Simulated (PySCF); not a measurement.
# Radial density of Bk⁸⁴⁺ (berkelium, charge +84)

UHF, [Ne] 3s2 3p1, 2P determinant. Calculation: PySCF 2.14, in an even-tempered Gaussian basis (16 s from 31 bohr⁻², ratio 2.5; 13 p from 40 bohr⁻², ratio 2.5; 4 d from 150 bohr⁻², ratio 2.7; 4 f from 230 bohr⁻², ratio 2.7); scalar relativity by spin-free X2C-1e.

```json
{"r (bohr)": "0.0153", "4πr²ρ (e/bohr)": "112.2", "4πr²(ρα − ρβ)": "2.2236"}
{"r (bohr)": "0.0257", "4πr²ρ (e/bohr)": "136.6", "4πr²(ρα − ρβ)": "3.9208"}
{"r (bohr)": "0.0432", "4πr²ρ (e/bohr)": "159.1", "4πr²(ρα − ρβ)": "1.7156"}
{"r (bohr)": "0.0727", "4πr²ρ (e/bohr)": "65.99", "4πr²(ρα − ρβ)": "1.4951"}
{"r (bohr)": "0.122", "4πr²ρ (e/bohr)": "33.80", "4πr²(ρα − ρβ)": "9.5474"}
{"r (bohr)": "0.206", "4πr²ρ (e/bohr)": "5.574", "4πr²(ρα − ρβ)": "2.0483"}
{"r (bohr)": "0.346", "4πr²ρ (e/bohr)": "0.04461", "4πr²(ρα − ρβ)": "0.0171"}
```

Densities and radii are taken from the X2C orbitals without a picture-change correction, which distorts them close to the nucleus.

Spin-orbit coupling, absent here, splits the open shell strongly.
